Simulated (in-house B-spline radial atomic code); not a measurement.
Ionising Rf5+ with different functionals

Computed with an all-electron radial atomic-structure program (B-spline basis): scalar-relativistic (spin-free X2C) Hamiltonian, Fermi nucleus of rms radius 5.95324 fm, spin-polarised at highest spin, spherical fractional occupations for the functionals, and exact exchange of hybrids averaged over the configuration. The ionisation energy is the difference of two self-consistent energies, [Rn] 5f13 → [Rn] 5f12, without Breit or QED terms; ε is the level of the shell that loses the electron (its least bound occupied spin orbital). There is no spin-orbit coupling in this Hamiltonian.

```
   method                    rung  ΔSCF (eV)  -ε(5f) (eV)
     PBE0           global hybrid      84.27        77.67
    B3LYP           global hybrid      84.25        77.02
    TPSSh           global hybrid      84.34        75.81
BHandHLYP           global hybrid      83.68        80.37
  r2SCAN0           global hybrid      84.42        77.87
    B97-1           global hybrid      84.25        77.13
    HSE06  range-separated hybrid      84.22        77.22
    wB97X  range-separated hybrid      84.07        79.93
CAM-B3LYP  range-separated hybrid      84.14        78.96
  LC-wPBE  range-separated hybrid      84.29        80.02
```

Question: Among the functionals, which spreads more, the ΔSCF values or the orbital energies?

Answer: The orbital energies: ΔSCF values span about 0.74 eV and the orbital energies 4.56 eV; here energy differences depend much less on the functional than eigenvalues do.

Question: How do they compare with the NIST value?

Answer: NIST lists 77 eV ± 2 (tabulated theory, ground level to ground level). Errors run from +6.68 to +7.42 eV. The correlated functionals all miss on the same side by more than they spread, so the cause is common to them (spin-orbit coupling, Breit-QED terms, multiplet and fine-structure energies, or a listed next ion that isn't the cheapest removal here) and closeness doesn't rank the functionals.

Timing: 10 timed runs behind this took 0.54 to 3.6 s of wall time each (median 0.81 s), on one thread (processor not recorded).
